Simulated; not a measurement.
Basis-set extrapolation for C$_{2}$H$_{7}$FSi$_{2}$, SMILES `FC1[SiH2]C[SiH2]1` (PBE0-D4/def2-TZVP geometry, frozen core, the Gaussian-basis code of the program). Multiplicity 1, RHF reference.

```csv
,def2-TZVPP,def2-QZVPP
HF,-757.185468,-757.211394
MP2 correlation,-0.831540,-0.895950
CCSD(T) correlation,-0.916844,not run
```

Energies in hartree. Use E(X) = E(∞) + A·exp(−7.88·√X) for Hartree–Fock and E(X) = E(∞) + B·X^(−2.97) for correlation, with X = 3 and 4, and add CCSD(T) minus MP2 of the smaller set to the MP2 limit.

What is the CCSD(T) energy at the basis-set limit?

HF limit: -757.211394 + (-0.025926) × 0.13774 = -757.21497. MP2 limit: -0.895950 + (-0.064410) × 0.74074 = -0.94366. Higher-order term: -0.916844 − (-0.831540) = -0.08530. Total: -758.24393 hartree, 371.8 kJ/mol below CCSD(T)/def2-TZVPP.

Wall times of runs on this molecule (12 atoms): PBE0-D4/def2-TZVPP single point, 2 s; CCSD(T)/def2-TZVPP single point, 48 s. They ran on 4 threads of Intel Xeon 6975P-C. The hosts were shared, so the times are rough. The program was a development build.
